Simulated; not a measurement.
PBE against B3LYP (VWN5) for [TiF3]+, multiplicity 1. Each level is taken at its own relaxed geometries (where no basis is named, def2-TZVP; DFT functionals carry a dispersion term only where D3 is named).

The structure compared is the lowest at B3LYP (VWN5) among those that both levels reach and that pass the checks made (modes over 15 cm⁻¹, clear bonding, no singlet with degenerate open orbitals and, where defined, T1 under 0.022 for singlets or 0.03 for open shells and <S²> within 0.1 of the pure value). Its geometry at B3LYP (VWN5):

```xyz
4

Ti    -0.0673     0.1186     0.3252
F     -1.3454    -0.9310    -0.0663
F     -0.0179     1.4915    -0.6755
F      1.4307    -0.6792     0.4167
```
Charge +1, spin multiplicity 1.

```csv
quantity,PBE,B3LYP (VWN5),PBE − B3LYP (VWN5)
mean F–Ti bond (Å),1.708,1.700,+0.008
highest mode (cm⁻¹),863,894,-32
harmonic zero-point energy (kcal/mol),4.42,4.54,-0.12
```

The ab initio and DFT runs are restricted. Only some starts were tried; other isomers or loose complexes may lie lower. Modes are matched by rank, not by symmetry. 

B3LYP (VWN5) is itself an approximate functional, so these are differences between two approximations. Differences are taken before rounding.
Like structures have the same bonds, angles within 12° and torsions within 30°; open shells and d-metal species must also agree within 0.045 Å and 12 % in the top mode, and such a diatomic may not be both longer by over 0.015 Å and stiffer by over 3 % at one level, to screen out the grossest mismatches of electronic state.
Bonds are judged by distance (1.2 times the sum of covalent radii, 1.32 for bridging hydrogen, 1.5 where pieces are held stiffly; atoms across a flat four-ring of two O, N, S or halogen bridges, and doubly bridged s-block atoms, are not joined).
